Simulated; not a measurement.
Neutral scandium, 21 electrons, occupied as [Ne] 3s2 3p5 3d1 4s2 4d1 (not the ground configuration).

All-electron calculation, scalar-relativistic Kohn-Sham, B86b exchange with PBE correlation, spin-unpolarised, spherical densities, finite nucleus; Fermi nuclear charge, rms radius 3.5459 fm. Program: a radial shooting solver on a logarithmic mesh with Libxc functionals.

Energy parts (eV):
total: -20758.670
kinetic: 20917.253
electron-nucleus: -49102.585
Hartree: 8477.788
exchange-correlation: -1051.126

Orbitals (lengths in bohr, moments of r in powers of bohr; r(max) is where P^2 peaks; r(90%) holds 90 % of the orbital's charge):
orbital  occ.  eigenvalue (eV)   r(max)   <1/r>  r(90%)
1s          2        -4412.708  0.04780   20.77   0.130
2s          2        -487.4184   0.2834   4.300   0.534
2p          6        -401.4694   0.2321   4.203   0.506
3s          2         -65.5580   0.9192   1.328    1.58
3p          5         -43.7766   0.9550   1.206    1.74
3d          1         -11.8296    1.016  0.9018    2.45
4s          2          -8.1859    2.755  0.4149    4.65
4p          0          -4.3710    3.287  0.3341    5.87
5s          0          -1.3824    8.256  0.1386    13.0
4d          1          -0.7059    7.830  0.1443    13.8

The highest occupied level is 4d at -0.706 eV. The configuration is held as typed, so some empty levels lie below it. The density falls to 0.001 e/bohr^3 at r = 4.77 bohr.

Time and hardware: the calculation behind this took 0.1 s of wall time on one thread (processor not recorded).
